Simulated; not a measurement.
Harmonic frequencies (cm⁻¹) at PBE0-D4/def2-TZVP from the program: 194, 281, 461, 605, 652, 815, 822, 880, 1238, 1327, 1785, 2771.

Task: Which molecule is it?
A. `N#[C][GeH2][SH]`
B. `CC(=N)Cl`
C. `FC1=C(Cl)B1`
D. `BrC1=N[SiH2]1`

Result: C.

Wall-clock times of runs on species here: PBE0-D4/def2-TZVP vibrational analysis (4 runs), 61 s to 1.9 min each. They ran on 2 threads of various Arm Neoverse and Intel Xeon processors. Shared hosts; development build.
